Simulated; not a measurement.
Values are calculated unless marked as measured or tabulated.
All-electron atom: Ra in [Rn] 5f0.5 6d1 7s0.5 (fractional occupations, a model configuration). Level of theory: non-relativistic Kohn-Sham, r2SCAN, spin-polarised, spherical densities, point nucleus; open shells are filled with parallel spins first (spin-orbit coupling, left out, can overturn this in heavy ions); meta-GGA in the generalised Kohn-Sham scheme; relativity is left out, which matters for an element this heavy (a radial shooting solver on a logarithmic mesh with Libxc functionals). Some entries of the table are withheld. Estimate them.

orbital  occ.  eigenvalue (hartree)  r(max) (bohr)  <r^2> (bohr^2)
1s down     1             -3368.313        0.01141       0.0003949
1s up       1             -3368.313        0.01141       0.0003949
2s up       1             -579.0799        0.06181        0.006085
2s down     1             -579.0793        0.06181        0.006085
2p up       3             -559.0401        0.04789        0.004476
2p down     3             -559.0397        0.04789        0.004476
3s up       1             -143.4809         0.1675         0.03692
3s down     1             -143.4804         0.1675         0.03692
3p up       3             -133.8085         0.1571         0.03379
3p down     3             -133.8080         0.1571         0.03379
3d up       5             -115.7734         0.1230         0.02572
3d down     5             -115.7729         0.1230         0.02572
4s up       1             -35.02357         0.3676          0.1687
4s down     1             -35.02331         0.3676          0.1687
4p up       3             -30.61271         0.3650          0.1706
4p down     3             -30.61238         0.3650          0.1706
4d up       5             -22.43679         0.3539          0.1723
4d down     5             -22.43628         0.3539          0.1723
4f up       7             -11.24034         0.3053          0.1702
4f down     7             -11.23964         0.3053          0.1702
5s up       1              -7.27093         0.7727          0.7530
5s down     1              -7.26806         0.7727          0.7530
5p up       3              -5.63764         0.8013          0.8355
5p down     3              -5.63465         0.8013          0.8355
5d up       5              -2.84001         0.8775           1.104
5d down     5              -2.83661         0.8775           1.103
6s up       1              -1.05576          1.720           4.077
6s down     1              -1.04568          1.716           4.039
6p up       3              -0.63776          1.913           5.382
6p down     3              -0.62175          1.904           5.240
7s up     0.5              -0.12452          4.661             (1)
6d up       1              -0.10335            (2)           16.91
5f up     0.5              -0.00802          1.258           691.5

Answer. 
(1) 7s up <r^2> (bohr^2): 31.69
(2) 6d up r(max) (bohr): 2.765

The run behind this took 2.4 s of wall time on one thread (processor not recorded).
